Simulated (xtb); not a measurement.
xtb input (GFN1-xTB):

```bash
xtb mol.xyz --gfn 1 --opt tight --chrg 1 --uhf 0
```
mol.xyz:
```
5

N     -0.00000000    -0.00000000    -2.37005482
N     -0.00000000    -0.00000000    -1.28238829
H      0.00000000     0.00000000     0.00000000
N      0.00000000     0.00000000     1.28238829
N      0.00000000     0.00000000     2.37005482
```

End of the output:

```
         :::::::::::::::::::::::::::::::::::::::::::::::::::::
         ::                     SUMMARY                     ::
         :::::::::::::::::::::::::::::::::::::::::::::::::::::
         :: total energy             -12.670352695339 Eh    ::
         :: gradient norm              0.000396810676 Eh/a0 ::
         :: HOMO-LUMO gap              5.601975668198 eV    ::
         ::.................................................::
         :: SCC energy               -12.847154656549 Eh    ::
         :: -> electrostatic           0.137434489949 Eh    ::
         :: repulsion energy           0.177803686758 Eh    ::
         :: dispersion energy         -0.001001725548 Eh    ::
         :: halogen bond corr.         0.000000000000 Eh    ::
         :: add. restraining           0.000000000000 Eh    ::
         :: total charge               1.000000000000 e     ::
         :::::::::::::::::::::::::::::::::::::::::::::::::::::

           -------------------------------------------------
          |                Property Printout                |
           -------------------------------------------------

    * Orbital Energies and Occupations

         #    Occupation            Energy/Eh            Energy/eV
      -------------------------------------------------------------
         1        2.0000           -1.1318200             -30.7984
         2        2.0000           -1.1298490             -30.7448
         3        2.0000           -0.9934923             -27.0343
         4        2.0000           -0.9256789             -25.1890
         5        2.0000           -0.8472834             -23.0558
         6        2.0000           -0.8472834             -23.0558
         7        2.0000           -0.8450736             -22.9956
         8        2.0000           -0.8450736             -22.9956
         9        2.0000           -0.8306283             -22.6025
        10        2.0000           -0.7720266             -21.0079 (HOMO)
        11                         -0.5661578             -15.4059 (LUMO)
        12                         -0.5661578             -15.4059
        13                         -0.5618282             -15.2881
        14                         -0.5618282             -15.2881
        15                         -0.3817016             -10.3866
        16                         -0.0806429              -2.1944
        17                          0.8388437              22.8261
        18                          0.9618277              26.1727
      -------------------------------------------------------------
                  HL-Gap            0.2058688 Eh            5.6020 eV
             Fermi-level           -0.6690922 Eh          -18.2069 eV

  Mulliken/CM5 charges         n(s)   n(p)   n(d)
     1N     0.24556  0.23890   1.636  3.119  0.000
     2N     0.07918 -0.02034   1.531  3.390  0.000
     3H     0.35052  0.56289   0.649  0.000  0.000
     4N     0.07918 -0.02034   1.531  3.390  0.000
     5N     0.24556  0.23890   1.636  3.119  0.000

Wiberg/Mayer (AO) data.
largest (>0.10) Wiberg bond orders for each atom

 ---------------------------------------------------------------------------
     #   Z sym  total        # sym  WBO       # sym  WBO       # sym  WBO
 ---------------------------------------------------------------------------
     1   7 N    2.987 --     2 N    2.960
     2   7 N    3.477 --     1 N    2.960     3 H    0.417
     3   1 H    0.871 --     2 N    0.417     4 N    0.417
     4   7 N    3.477 --     5 N    2.960     3 H    0.417
     5   7 N    2.987 --     4 N    2.960
 ---------------------------------------------------------------------------
Note: The following floating-point exceptions are signalling: IEEE_UNDERFLOW_FLAG IEEE_DENORMAL
normal termination of xtb

Topologies differ in total number of bonds
Writing topology from bond orders to xtbtopo.mol

 dipole moment from electron density (au)
     X       Y       Z
   0.0000  -0.0000  -0.0000  total (Debye):    0.000

           -------------------------------------------------
          |                Geometry Summary                 |
           -------------------------------------------------

      molecular mass/u    :       57.0347536
   center of mass at/Å    :       -0.0000000       0.0000000       0.0000000
  moments of inertia/u·Å² :        0.4275106E-22   0.1990250E+03   0.1990250E+03
rotational constants/cm⁻¹ :        0.3943208E+24   0.8470106E-01   0.8470106E-01

 * 2 selected distances

     #   Z          #   Z                                           value/Å
     1   7 N        2   7 N                                       1.0927530 (max)
     4   7 N        5   7 N                                       1.0927530 (min)

 * 1 distinct bonds (by element types)

   Z      Z             #   av. dist./Å        max./Å        min./Å
   7 N    7 N           2     1.0927530     1.0927530     1.0927530

optimized geometry written to: xtbopt.xyz

           -------------------------------------------------
          | TOTAL ENERGY              -12.670352695339 Eh   |
          | GRADIENT NORM               0.000396810676 Eh/α |
          | HOMO-LUMO GAP               5.601975668198 eV   |
           -------------------------------------------------

------------------------------------------------------------------------
------------------------------------------------------------------------
 total:
 SCF:
 ANC optimizer:
```

It need not be the lowest isomer of its formula.
